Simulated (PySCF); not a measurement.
A series of related molecules.

All values: PBE0/def2-SVPD (PySCF) at GFN2-xTB geometries, gas phase, one conformer each. Core orbitals are frozen in the response; Δα² is half the sum of the squared differences of the principal polarisabilities.

Task: Rank by mean static polarisability, lowest first.
A. `O=C(O)CO[SiH2]C#C`
B. `O=C(O)CO[SiH2]O[SiH3]`
C. `O=C(O)CO[SiH2]O`
D. `O=C(O)CO[SiH2]S[SiH3]`
E. `O=C(O)CO[SiH2]N[SiH3]`
F. `[SiH2](C#N)OCC(=O)O`

Result: C (9.37 Å³), F (10.93 Å³), A (12.03 Å³), B (13.02 Å³), E (13.84 Å³), D (15.93 Å³).

Task: Rank by dipole moment, highest first.
A. `[N:1]#[C:2][SiH2:3][O:4][CH2:5][C:6](=[O:7])[OH:8]` with C2–Si3–O4–C5 55°, Si3–O4–C5–C6 -175°, O4–C5–C6–O7 -1°, C5–C6–O8–H 180°
B. `[O:1]=[CH:2][SiH2:3][O:4][CH2:5][C:6](=[O:7])[OH:8]` with O1–C2–Si3–O4 1°, C2–Si3–O4–C5 42°, Si3–O4–C5–C6 24°, O4–C5–C6–O7 0°, C5–C6–O8–H 178°
C. `[CH2:1]=[CH:2][SiH2:3][O:4][CH2:5][C:6](=[O:7])[OH:8]` with C1–C2–Si3–O4 -168°, C2–Si3–O4–C5 -65°, Si3–O4–C5–C6 -6°, O4–C5–C6–O7 2°, C5–C6–O8–H 180°
D. `[O:1]=[C:2]([OH:3])[CH2:4][O:5][SiH2:6][OH:7]` with O1–C2–O3–H 0°, O1–C2–C4–O5 -7°, C2–C4–O5–Si6 72°, C4–O5–Si6–O7 179°, O5–Si6–O7–H 36°
E. `[O:1]=[C:2]([OH:3])[CH2:4][O:5][SiH2:6][S:7][SiH3:8]` with O1–C2–O3–H 2°, O1–C2–C4–O5 6°, C2–C4–O5–Si6 -37°, C4–O5–Si6–S7 -45°, O5–Si6–S7–Si8 179°
F. `[O:1]=[C:2]([OH:3])[CH2:4][O:5][SiH2:6][O:7][SiH3:8]` with O1–C2–O3–H 0°, O1–C2–C4–O5 7°, C2–C4–O5–Si6 -157°, C4–O5–Si6–O7 -59°, O5–Si6–O7–Si8 -65°

Result: A (3.17 D), C (2.83 D), D (2.66 D), F (2.42 D), E (2.04 D), B (1.79 D).

Task: Rank by HOMO energy, highest first.
A. `O([SiH2]OCC(O)=O)[SiH3]`
B. `O=C(O)CO[SiH2]S[SiH3]`
C. `O=C(O)CO[SiH2]O`
D. `O=C(O)CO[SiH2]N[SiH3]`
E. `O=C[SiH2]OCC(=O)O`
F. `C=C[SiH2]OCC(=O)O`

Result: E (-6.86 eV), B (-7.09 eV), D (-7.27 eV), F (-7.59 eV), C (-8.12 eV), A (-8.32 eV).

All values together:

```csv
SMILES,formula,μ (D),HOMO (eV),LUMO (eV),α (Å³),Δα (Å³),electrons,α per electron (Å³)
O=C(O)CO[SiH2]O[SiH3],C2H8O4Si2,2.42,-8.32,-0.12,13.02,3.45,80,0.163
O=C(O)CO[SiH2]O,C2H6O4Si,2.66,-8.12,-0.23,9.37,2.79,64,0.146
N#C[SiH2]OCC(=O)O,C3H5NO3Si,3.17,-8.60,-1.17,10.93,3.02,68,0.161
C=C[SiH2]OCC(=O)O,C4H8O3Si,2.83,-7.59,-0.45,12.54,4.83,70,0.179
C#C[SiH2]OCC(=O)O,C4H6O3Si,2.74,-8.30,-0.65,12.03,3.89,68,0.177
O=C(O)CO[SiH2]S[SiH3],C2H8O3SSi2,2.04,-7.09,-0.38,15.93,5.08,88,0.181
O=C(O)CO[SiH2]N[SiH3],C2H9NO3Si2,2.53,-7.27,-0.36,13.84,3.98,80,0.173
O=C[SiH2]OCC(=O)O,C3H6O4Si,1.79,-6.86,-1.42,10.98,2.85,70,0.157
CN[SiH2]OCC(=O)O,C3H9NO3Si,1.87,-6.65,-0.21,11.95,3.30,72,0.166
```

Conformers: `[O:1]=[C:2]([OH:3])[CH2:4][O:5][SiH2:6][O:7][SiH3:8]` with O1–C2–O3–H 0°, O1–C2–C4–O5 7°, C2–C4–O5–Si6 -157°, C4–O5–Si6–O7 -59°, O5–Si6–O7–Si8 -65°; `[O:1]=[C:2]([OH:3])[CH2:4][O:5][SiH2:6][OH:7]` with O1–C2–O3–H 0°, O1–C2–C4–O5 -7°, C2–C4–O5–Si6 72°, C4–O5–Si6–O7 179°, O5–Si6–O7–H 36°; `[N:1]#[C:2][SiH2:3][O:4][CH2:5][C:6](=[O:7])[OH:8]` with C2–Si3–O4–C5 55°, Si3–O4–C5–C6 -175°, O4–C5–C6–O7 -1°, C5–C6–O8–H 180°; `[CH2:1]=[CH:2][SiH2:3][O:4][CH2:5][C:6](=[O:7])[OH:8]` with C1–C2–Si3–O4 -168°, C2–Si3–O4–C5 -65°, Si3–O4–C5–C6 -6°, O4–C5–C6–O7 2°, C5–C6–O8–H 180°; `[CH:1]#[C:2][SiH2:3][O:4][CH2:5][C:6](=[O:7])[OH:8]` with C2–Si3–O4–C5 55°, Si3–O4–C5–C6 -179°, O4–C5–C6–O7 3°, C5–C6–O8–H 180°; `[O:1]=[C:2]([OH:3])[CH2:4][O:5][SiH2:6][S:7][SiH3:8]` with O1–C2–O3–H 2°, O1–C2–C4–O5 6°, C2–C4–O5–Si6 -37°, C4–O5–Si6–S7 -45°, O5–Si6–S7–Si8 179°; `[O:1]=[C:2]([OH:3])[CH2:4][O:5][SiH2:6][NH:7][SiH3:8]` with O1–C2–O3–H 0°, O1–C2–C4–O5 -8°, C2–C4–O5–Si6 79°, C4–O5–Si6–N7 -61°, O5–Si6–N7–Si8 -175°; `[O:1]=[CH:2][SiH2:3][O:4][CH2:5][C:6](=[O:7])[OH:8]` with O1–C2–Si3–O4 1°, C2–Si3–O4–C5 42°, Si3–O4–C5–C6 24°, O4–C5–C6–O7 0°, C5–C6–O8–H 178°; `[CH3:1][NH:2][SiH2:3][O:4][CH2:5][C:6](=[O:7])[OH:8]` with C1–N2–Si3–O4 175°, N2–Si3–O4–C5 55°, Si3–O4–C5–C6 -81°, O4–C5–C6–O7 9°, C5–C6–O8–H 180°.

Task: How closely does the mean polarisability follow the number of electrons in this set?

Result: The correlation coefficient is 0.93; α per electron runs from 0.146 to 0.181 Å³.

Timing: 9 timed runs behind this (TDDFT PBE0/def2-SVPD; inputs of 13 to 17 atoms) needed 33 s to 1.8 min of wall time each (median 65 s), on one thread of various Arm Neoverse processors. The hosts were shared, so the times are rough.
